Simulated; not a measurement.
Results of a calculation; reference values are marked as such.
Correlation energies from several functionals, in hartree. Species: Rf3+ [Rn] 5f14 7s1; Au [Xe] 4f14 5d10 6s1; Xe [Xe]; Bi [Hg] 6p3. Code: a radial shooting solver on a logarithmic mesh with Libxc functionals. Model: non-relativistic Kohn-Sham, exchange-only LDA, spin-polarised, spherical densities, point nucleus. Every spin shell is full or empty, so the densities are truly spherical. Functionals are evaluated on that one density, not self-consistently.

functional     Rf3+       Au       Xe       Bi
PW92        -11.071  -8.2009  -5.1757  -8.6243
PZ          -11.085  -8.2070  -5.1763  -8.6306
Wigner      -5.4866  -4.2574  -2.8807  -4.4144
Chachiyo    -10.962  -8.1100  -5.1083  -8.5299
PBE         -6.6631  -4.8286  -2.9129  -5.0872
AM05        -10.494  -7.7257  -4.8259  -8.1329
OP (B88)    -5.5963  -4.1959  -2.6648  -4.3836
TPSS        -6.6579  -4.8253  -2.9149  -5.0824
revTPSS     -6.7020  -4.8668  -2.9506  -5.1261
r2SCAN      -6.7337  -4.8872  -2.9246  -5.1394
B95         -8.3666  -5.9777  -3.5510  -6.3057

Cost: 4 timed runs behind this took 0.31 to 0.5 s of wall time each, on one thread (processor not recorded).
